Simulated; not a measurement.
Start from `C=COCCCC` and change one atom or group to get `C=COCCCl`.

PBE0-D4/def2-TZVP geometries, multiplicity 1. Each molecule was computed in one conformer, which needn't be the lowest.

```
                             property  `C=COCCCC`
HOMO energy (ωB97M-V/def2-TZVPP) / eV       -8.94
    HOMO energy (PBE/def2-TZVPP) / eV       -5.47
LUMO energy (ωB97M-V/def2-TZVPP) / eV        2.62
HOMO–LUMO gap (B3LYP/def2-TZVPP) / eV        7.12
  HOMO energy (B3LYP/def2-TZVPP) / eV       -6.45
    LUMO energy (PBE/def2-TZVPP) / eV       -0.09
```

(1) Give the same properties after the change, and the shifts. (Estimate.)

Answers

(1) The program gave:
```json
{"property": "HOMO energy (ωB97M-V/def2-TZVPP) / eV", "`C=COCCCl`": "-9.24", "shift": "-0.30"}
{"property": "HOMO energy (PBE/def2-TZVPP) / eV", "`C=COCCCl`": "-5.76", "shift": "-0.29"}
{"property": "LUMO energy (ωB97M-V/def2-TZVPP) / eV", "`C=COCCCl`": "2.59", "shift": "-0.03"}
{"property": "HOMO–LUMO gap (B3LYP/def2-TZVPP) / eV", "`C=COCCCl`": "7.17", "shift": "0.05"}
{"property": "HOMO energy (B3LYP/def2-TZVPP) / eV", "`C=COCCCl`": "-6.76", "shift": "-0.31"}
{"property": "LUMO energy (PBE/def2-TZVPP) / eV", "`C=COCCCl`": "-0.43", "shift": "-0.34"}
```

With PBE0 the HOMO falls by 0.31 eV and the LUMO falls by 0.26 eV, so the gap widens by about 0.05 eV. PBE moves the HOMO by -0.29 eV and ωB97M-V by -0.30 eV.

B3LYP here is the variant with VWN-RPA as its local correlation; programs differ in this.

Positive LUMOs are unbound, so they and the gaps depend on the basis.

Wall times of runs on species here (13 to 19 atoms): PBE0-D4/def2-TZVPP single point (2 runs), 10 to 14 s each; wB97M-V/def2-TZVPP single point (2 runs), 12 to 13 s each; PBE0-D4/def2-TZVP relaxation (2 runs), 12 to 37 s each. They ran on one NVIDIA H100 GPU, with 2 threads of AMD EPYC 7R13. The hosts and some GPUs were shared, and the program was a development build.
